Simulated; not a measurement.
U15+, 77 electrons, occupied as [Xe] 4f14 5d9. Method: Dirac Kohn-Sham, exchange-only PBE, spin-unpolarised, spherical densities, finite nucleus; open shells fill j = l - 1/2 first; Fermi nuclear charge, rms radius 5.8571 fm; computed with a radial shooting solver on a logarithmic mesh with Libxc functionals.

Radial electron density D(r) = 4 pi r^2 rho(r):

```
   r/bohr * D(r) (the largest magnitude, 178, reaches the edge; | marks zero)
0.0007179 |    *
0.0008225 |    *
0.0009349 |     *
 0.001071 |       *
 0.001227 |        *
 0.001406 |          *
 0.001611 |            *
 0.001845 |              *
 0.002114 |                 *
 0.002403 |                   *
 0.002753 |                      *
 0.003154 |                         *
 0.003613 |                             *
  0.00414 |                                *
 0.004743 |                                   *
 0.005434 |                                      *
 0.006176 |                                        *
 0.007075 |                                          *
 0.008106 |                                           *
 0.009287 |                                           *
  0.01064 |                                          *
  0.01219 |                                         *
  0.01397 |                                       *
  0.01587 |                                      *
  0.01819 |                                      *
  0.02083 |                                      *
  0.02387 |                                         *
  0.02735 |                                            *
  0.03133 |                                                 *
   0.0359 |                                                    *
   0.0408 |                                                      *
  0.04674 |                                                     *
  0.05355 |                                                  *
  0.06135 |                                              *
  0.07029 |                                            *
  0.08053 |                                            *
  0.09226 |                                               *
   0.1049 |                                                   *
   0.1201 |                                                    *
   0.1376 |                                                 *
   0.1577 |                                          *
   0.1807 |                                   *
    0.207 |                                *
   0.2371 |                                 *
   0.2695 |                                     *
   0.3088 |                                     *
   0.3538 |                                *
   0.4053 |                        *
   0.4643 |                 *
    0.532 |             *
   0.6095 |           *
   0.6927 |          *
   0.7936 |        *
   0.9093 |      *
    1.042 |   *
    1.193 | *
    1.367 |*
    1.567 *
     1.78 *
     2.04 *
    2.337 *
    2.677 *
```

D(r) has 4 maxima, at r = 0.00885, 0.0421, 0.117, 0.292 bohr, and minima at 0.0180, 0.0743, 0.209 bohr, inside which lie 2.07, 10.91, 30.13 electrons.

The calculation behind this took 0.16 s of wall time on one thread (processor not recorded).
